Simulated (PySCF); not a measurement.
# A survey of ²⁹Si NMR shifts

- NMR shieldings at PBE0/pcSseg-1/GIAO
- GFN2-xTB structure
- run in PySCF
- no relativistic terms, one computed conformer, rapidly exchanging positions averaged, no solvent

Shieldings were converted by a linear fit to measured shifts: ²⁹Si (scatter 8.9 ppm rms, 25.8 ppm with the 6 outliers that the fit left out vs TMS, solution or neat liquid). Occasional misses reach two or three times the rms, and more in compound classes unlike the fitted ones.

Question: Give the ²⁹Si shifts of `CN[SiH2][Si@H](N)C#N`, `O=C=C(C=O)S[SiH2]C[SiH3]`, `C=C[SiH2]SC(=C=O)C=O`.

Answer: 
| compound | environment | δ (ppm) |
| --- | --- | --- |
| [CH3:1][NH:2][SiH2:3][Si@H:4]([NH2:5])[C:6]#[N:7] | Si3: silicon bonded to N, Si, 2 H | -49.7 |
| [CH3:1][NH:2][SiH2:3][Si@H:4]([NH2:5])[C:6]#[N:7] | Si4: silicon bonded to C, N, Si, H | -54.0 |
| [O:1]=[C:2]=[C:3]([CH:4]=[O:5])[S:6][SiH2:7][CH2:8][SiH3:9] | Si7: silicon bonded to C, S, 2 H | -36.2 |
| [O:1]=[C:2]=[C:3]([CH:4]=[O:5])[S:6][SiH2:7][CH2:8][SiH3:9] | Si9: silicon bonded to C, 3 H | -72.7 |
| C=C[SiH2]SC(=C=O)C=O | silicon bonded to C, S, 2 H | -39.4 |

Question: Match the shifts -8.6, -33.1, -45.3 ppm to `C[SiH2]/C(F)=C/C(F)(F)F`, `C/C(F)=C/C(F)(F)[SiH2]F`, `N[Si@H](F)NCCC(F)(F)F`.

Answer: -8.6: C/C(F)=C/C(F)(F)[SiH2]F (silicon bonded to C, F, 2 H); -33.1: N[Si@H](F)NCCC(F)(F)F (silicon bonded to F, 2 N, H); -45.3: C[SiH2]/C(F)=C/C(F)(F)F (silicon bonded to 2 C, 2 H).

Timing: 6 timed runs behind this (PBE0/pcSseg-1 NMR shielding; inputs of 15 to 18 atoms) took 40 to 67 s of wall time each (median 55 s), on one thread of Arm Neoverse N1 or Arm Neoverse V1. The hosts were shared with other jobs.
